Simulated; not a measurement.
Reactions of CH4Cl2OSeSn, SMILES `C[O][Sn]([Cl])([Cl])[SeH]`.

Isolated molecules relaxed with PBE0-D4/def2-TZVP; ΔE leaves out vibrations. CBS: MP2 limit from def2 TZ/QZ plus the TZ coupled-cluster correction, frozen cores. DFT in def2-TZVPP. def2 core potentials past Kr. For Ga, Ge, In, Se, Sn outer-core shells are correlated without core-valence functions, which leaves a few kJ/mol of doubt a bond. Scalar relativity is left out up to krypton. One conformer a species, not always the lowest.

```
                                                                                                   reaction  CCSD(T)/CBS(def2) (kJ/mol)
        `C[O][Sn]([Cl])([Cl])[SeH]` + `[OH][Ga]([F])[F]` → `[F][Ga]([F])[SeH]` + `C[O][Sn]([OH])([Cl])[Cl]`                           9
                     `C[O][Sn]([Cl])([Cl])[SeH]` + `C=C(S)Cl` → `C=C(Cl)[SeH]` + `C[O][Sn]([SH])([Cl])[Cl]`                          20
                    `C[O][Sn]([Cl])([Cl])[SeH]` + `[OH][SnH3]` → `[SeH][SnH3]` + `C[O][Sn]([OH])([Cl])[Cl]`                          -1
           `C[O][Sn]([Cl])([Cl])[SeH]` + `[OH][AlH][SiH3]` → `[OH][AlH][SiH2][SeH]` + `C[O][SnH]([Cl])[Cl]`                          17
         `C[O][Sn]([Cl])([Cl])[SeH]` + `O[SiH2][SiH2]S` → `O[SiH2][SiH2][SeH]` + `C[O][Sn]([SH])([Cl])[Cl]`                           ?
              `C[O][Sn]([Cl])([Cl])[SeH]` + `[CH3][GaH][F]` → `[CH3][Ga]([F])[SeH]` + `C[O][SnH]([Cl])[Cl]`                         -31
                           `C[O][Sn]([Cl])([Cl])[SeH]` + `FC[SiH3]` → `[Cl][SnH]([Cl])[SeH]` + `CO[SiH2]CF`                           ?
                `C[O][Sn]([Cl])([Cl])[SeH]` + `[F][InH][Cl]` → `[F][In]([Cl])[SeH]` + `C[O][SnH]([Cl])[Cl]`                           ?
                 `C[O][Sn]([Cl])([Cl])[SeH]` + `N=C(O)[SiH3]` → `N=C(O)[SiH2][SeH]` + `C[O][SnH]([Cl])[Cl]`                          34
`C[O][Sn]([Cl])([Cl])[SeH]` + `[CH3][GeH]([OH])[Cl]` → `[CH3][GeH]([Cl])[SeH]` + `C[O][Sn]([OH])([Cl])[Cl]`                          38
```

Task: Fill in the missing values. (An estimate is asked.)

Result: the program gave: `C[O][Sn]([Cl])([Cl])[SeH]` + `O[SiH2][SiH2]S` → `O[SiH2][SiH2][SeH]` + `C[O][Sn]([SH])([Cl])[Cl]`: +10.7 kJ/mol; `C[O][Sn]([Cl])([Cl])[SeH]` + `FC[SiH3]` → `[Cl][SnH]([Cl])[SeH]` + `CO[SiH2]CF`: -62.7 kJ/mol; `C[O][Sn]([Cl])([Cl])[SeH]` + `[F][InH][Cl]` → `[F][In]([Cl])[SeH]` + `C[O][SnH]([Cl])[Cl]`: -23.7 kJ/mol.

Largest T1 diagnostic: 0.015, for `[F][InH][Cl]`.

Wall-clock times of runs on species here (4 to 12 atoms): PBE0-D4/def2-TZVPP single point (25 runs), 0.8 to 6.5 s each on 2 to 4 threads, plus one NVIDIA H100 GPU for 3 of the runs; PBE0-D4/def2-TZVP relaxation (25 runs), 4.7 s to 1.9 min each on 2 to 4 threads, plus one NVIDIA H100 GPU for 4 of the runs; CCSD(T)/def2-TZVPP single point (25 runs), 5.5 s to 6.3 min each on 2 to 4 threads, plus one NVIDIA H100 GPU for 5 of the runs; PBE0-D4/def2-TZVP vibrational analysis (19 runs), 14 s to 3.1 min each on 2 to 4 threads, plus one NVIDIA H100 GPU for one of the runs. They ran on various AMD EPYC, Arm Neoverse and Intel Xeon processors (where recorded). Some hosts and some GPUs were shared, so the times are rough. The program was a development build.
